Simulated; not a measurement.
Input:

Input:
```yaml
crystal:
  periodic: [false, false, false]
  atoms:
    - {symbol: Au, position_ang: [-0.00000000, -0.00000000, -0.38970921]}
    - {symbol: C, position_ang: [0.00000000, 0.00000000, 1.56191217]}
    - {symbol: O, position_ang: [0.00000000, 0.00000000, 2.67694432]}
basis:
  gaussian:
    orbitals: def2-TZVPD
hamiltonian:
  xc: {name: CAM-B3LYP}
total_charge: 1
magnetization: {spin_polarized: true, initial_magnetization: 2}
```

Problem. Predict the final energy.

Solution. -248.59131 Eh (CAM-B3LYP/def2-TZVPD). The basis has 120 functions.

This state (charge 1, triplet) is run at the relaxed geometry of the species with charge 1 and multiplicity 1, and is a spin state other than that species' own.
